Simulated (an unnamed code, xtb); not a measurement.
PBE against PBE0 for H4O2Si3, multiplicity 1. Each level is taken at its own relaxed geometries (xtb for GFN2-xTB; the unnamed code for the rest; where no basis is named, def2-TZVP; DFT functionals carry a dispersion term only where D3 is named).

The structure compared is the lowest at PBE0 among those that both levels reach and that pass the checks made (modes over 15 cm⁻¹, clear bonding, no singlet with degenerate open orbitals and, where defined, T1 under 0.022 for singlets or 0.03 for open shells and <S²> within 0.1 of the pure value). Its geometry at PBE0:

```xyz
9

Si    -0.2934     2.2660     0.1942
O     -1.4344     1.0669     0.0348
Si    -1.1100    -0.5703    -0.1006
Si     1.2201    -0.2796     0.0276
O      1.1170     1.3852     0.1752
H     -1.7561    -1.3049     1.0177
H     -1.6520    -1.0856    -1.3845
H      2.0072    -0.6291    -1.1832
H      1.9018    -0.8486     1.2189
```
Charge 0, spin multiplicity 1.

```json
[
 {"quantity": "O=[Si]1O[Si@@H]1[SiH3] (C1) above O1[Si]O[SiH2][SiH2]1 (C2v) (kcal/mol)", "GFN2-xTB": "-", "PBE": "58.2", "PBE0": "65.0", "PBE − PBE0": "-6.8"},
 {"quantity": "O1[SiH]=[SiH]O[SiH2]1 (C2) above O1[Si]O[SiH2][SiH2]1 (C2v) (kcal/mol)", "GFN2-xTB": "-", "PBE": "23.2", "PBE0": "26.3", "PBE − PBE0": "-3.1"},
 {"quantity": "O=[Si](O)[SiH]=[SiH2] (C1) above O1[Si]O[SiH2][SiH2]1 (C2v) (kcal/mol)", "GFN2-xTB": "-", "PBE": "71.0", "PBE0": "78.6", "PBE − PBE0": "-7.6"},
 {"quantity": "[SiH2]=[Si]1O[SiH2]O1 (Cs) above O1[Si]O[SiH2][SiH2]1 (C2v) (kcal/mol)", "GFN2-xTB": "-", "PBE": "27.1", "PBE0": "29.8", "PBE − PBE0": "-2.8"},
 {"quantity": "mean O–Si bond (Å)", "GFN2-xTB": "1.645", "PBE": "1.689", "PBE0": "1.669", "PBE − PBE0": "+0.020"},
 {"quantity": "mean Si–H bond (Å)", "GFN2-xTB": "1.464", "PBE": "1.496", "PBE0": "1.486", "PBE − PBE0": "+0.010"},
 {"quantity": "mean Si–Si bond (Å)", "GFN2-xTB": "2.311", "PBE": "2.362", "PBE0": "2.352", "PBE − PBE0": "+0.011"},
 {"quantity": "highest mode (cm⁻¹)", "GFN2-xTB": "2237", "PBE": "2168", "PBE0": "2233", "PBE − PBE0": "-64"},
 {"quantity": "harmonic zero-point energy (kcal/mol)", "GFN2-xTB": "26.39", "PBE": "26.81", "PBE0": "27.89", "PBE − PBE0": "-1.08"}
]
```

A dash: that level gave no like point that passes the checks.

Energy differences are electronic, without zero-point terms. The ab initio and DFT runs are restricted. Only some starts were tried; other isomers or loose complexes may lie lower. Modes are matched by rank, not by symmetry. 

PBE0 is itself an approximate functional, so these are differences between two approximations. Differences are taken before rounding.
Bonds are judged by distance (1.2 times the sum of covalent radii, 1.32 for bridging hydrogen, 1.5 where pieces are held stiffly; atoms across a flat four-ring of two O, N, S or halogen bridges, and doubly bridged s-block atoms, are not joined).
